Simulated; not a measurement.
A set of 12 reactions (substitution), with CCSD(T)/CBS values in kJ/mol:

```
                                                                                               reaction     ΔE
                                        `C[Si](N)(N)S` + `C[S][Ge][OH]` → `C[O][Ge][S]C` + `N[SiH](N)S`  106.4
                                                    `B[CH2][GaH][CH3]` + H₂S → `[CH3][GaH][CH2]S` + BH₃   91.5
                                                                        `OC1CC1` + NH₃ → `NC1CC1` + H₂O  -19.4
                                                `B[SiH2][SiH2]CF` + `NC=O` → `O=CNCF` + `B[SiH2][SiH3]`   21.3
                                        `C[Si]1(Cl)CN1` + `[OH][Mg][F]` → `C[O][Mg][F]` + `Cl[SiH]1CN1`  110.7
                                                 `C[Si](N)(N)S` + `NC(N)=O` → `CNC(N)=O` + `N[SiH](N)S`   74.3
                                                       `N=C=C(F)[SiH3]` + H₂Se → `N=C=C(F)[SeH]` + SiH₄   49.8
                                              `O[SiH](O)C[SiH](O)F` + HCl → `O[SiH](F)CCl` + `O[SiH2]O`  114.8
                                            `[CH3][Zn][CH2][AlH2]` + H–F → `[CH3][Zn][CH2]F` + `[AlH3]`  150.9
                                                   `B[SiH2][CH2][InH2]` + HBr → `B[SiH2]CBr` + `[InH3]`   65.5
                                                                   `CB(Cl)CF` + HBr → `CB(Cl)CBr` + H–F  -50.4
`[BH2][GeH]([CH3])[OH]` + `[CH3][Ge]([OH])([OH])[OH]` → `C[O][Ge]([CH3])([OH])[OH]` + `[BH2][GeH2][OH]`   94.2
```

Computed with an electronic-structure code on PBE0-D4/def2-TZVP structures; ΔE is electronic, products minus reactants. CCSD(T)/CBS adds triple-zeta CCSD(T) − MP2 to the extrapolated MP2 energy (def2 sets, frozen cores). This one scheme is used for every species. Functionals use def2-TZVPP. B3LYP here is the variant with VWN-RPA as its local correlation; programs differ in this. def2 core potentials past Kr. For Br, Ga, Ge, In, Mg, Se outer-core shells are correlated without core-valence functions, which leaves a few kJ/mol of doubt a bond. Scalar relativity is left out up to krypton. Each species was taken in one conformer, which may not be the lowest. Close contacts that the SMILES don't draw, and that count in the energies: S···Ga 2.67 Å in `[CH3][GaH][CH2]S`; F···B 1.84 Å in `B[SiH2][SiH2]CF`.

(1) Give the mean, mean absolute and largest difference (level minus CCSD(T)/CBS, kJ/mol) for: r2SCAN-D4, PBE0-D4, B3LYP-D4, ωB97X-V, B2PLYP, PBE0, B3LYP, HF/def2-TZVPP, MP2/def2-TZVPP, CCSD/def2-TZVPP, HF/def2-QZVPP, MP2/def2-QZVPP, SCS-MP2/def2-QZVPP, CCSD/CBS(def2). (An estimate is asked.)

The largest T1 diagnostic in the set is 0.016, for `NC=O` (customary mark 0.02).

CCSD(T)/CBS is a level of theory with its own doubt, and the functionals carry their triple-zeta basis error, so these figures describe this set and don't rank the functionals.

## Answers

(1) The program gave:
| level | mean | mean absolute | largest |
| --- | --- | --- | --- |
| r2SCAN-D4 | 0.6 | 5.7 | 16.2 |
| PBE0-D4 | -1.0 | 4.7 | -10.8 |
| B3LYP-D4 | -4.4 | 8.5 | -21.9 |
| ωB97X-V | -3.6 | 8.0 | -22.8 |
| B2PLYP | -4.0 | 7.8 | -15.3 |
| PBE0 | -2.3 | 6.8 | 15.5 |
| B3LYP | -6.6 | 13.5 | -28.3 |
| HF/def2-TZVPP | -12.1 | 19.8 | -40.8 |
| MP2/def2-TZVPP | 1.0 | 4.1 | 11.0 |
| CCSD/def2-TZVPP | -2.5 | 4.9 | -9.7 |
| HF/def2-QZVPP | -12.2 | 20.1 | -41.0 |
| MP2/def2-QZVPP | 1.9 | 5.2 | 13.6 |
| SCS-MP2/def2-QZVPP | -3.1 | 3.1 | -6.5 |
| CCSD/CBS(def2) | -0.8 | 2.2 | -5.6 |

Wall-clock times of runs on species here (2 to 14 atoms): PBE0-D4/def2-TZVPP single point (44 runs), 0.15 to 7.5 s each on 2 to 4 threads, plus one NVIDIA H100 GPU for 2 of the runs; r2SCAN-D4/def2-TZVPP single point (44 runs), 0.45 to 11 s each on 2 to 4 threads, plus one NVIDIA H100 GPU for 2 of the runs; wB97X-V/def2-TZVPP single point (44 runs), 0.4 to 13 s each on 2 to 4 threads, plus one NVIDIA H100 GPU for 2 of the runs; MP2/def2-QZVPP single point (28 runs), 4.9 to 38 s each on 2 to 4 threads, plus one NVIDIA H100 GPU for 2 of the runs; PBE0-D4/def2-TZVP relaxation (44 runs), 0.6 s to 2.6 min each on 2 to 4 threads, plus one NVIDIA H100 GPU for 4 of the runs; PBE0-D4/def2-TZVP vibrational analysis (33 runs), 0.8 s to 4.3 min each on 2 to 4 threads, plus one NVIDIA H100 GPU for one of the runs. They ran on various AMD EPYC, Arm Neoverse and Intel Xeon processors (where recorded). Some hosts and some GPUs were shared, so the times are rough. The program was a development build.
